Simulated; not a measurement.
Consider the formal exchange of groups at the Sn–C bond: `C#[C][SnH2][C]#C` + `CCF` → `C#[C][SnH2][F]` + `C#CCC`.

Computed with an electronic-structure code on PBE0-D4/def2-TZVP structures; ΔE is electronic, products minus reactants. CCSD(T)/CBS adds triple-zeta CCSD(T) − MP2 to the extrapolated MP2 energy (def2 sets, frozen cores). Functionals use def2-TZVPP. HSE06 is defined as in plane-wave codes. Elements past krypton have def2 core potentials. For Sn outer-core shells are correlated without core-valence functions, which leaves a few kJ/mol of doubt a bond.

CCSD(T)/CBS gives -1.00 eV.

Q: Another level gave -0.90 eV. Which?
A. CCSD(T)/def2-TZVPP
B. MP2/def2-TZVPP
C. HSE06/def2-TZVPP
D. RPA@PBE/def2-TZVPP

A: A. CCSD(T)/def2-TZVPP -0.90, HSE06 -1.04, MP2/def2-TZVPP -0.97, RPA@PBE/def2-TZVPP -0.81 eV.

Largest T1 diagnostic among the species: 0.014.

From BLYP to BHLYP (50 % exact exchange), in def2-TZVPP and without D4, ΔE moves by +0.04 eV. At CCSD(T), def2-SVP lies +0.04 eV from the extrapolated value and def2-TZVPP +0.11 eV.

CCSD(T)/CBS has its own doubt, a few kJ/mol and more with outer-core shells, so smaller differences from it don't rank the levels.

Wall times of runs on species here (7 to 10 atoms): PBE0-D4/def2-TZVPP single point (4 runs), 1.4 to 4.6 s each; PBE0-D4/def2-TZVP vibrational analysis (4 runs), 30 s to 3.2 min each. They ran on 2 to 4 threads of Arm Neoverse V1 (where recorded). Some hosts were shared, so the times are rough. The program was a development build.
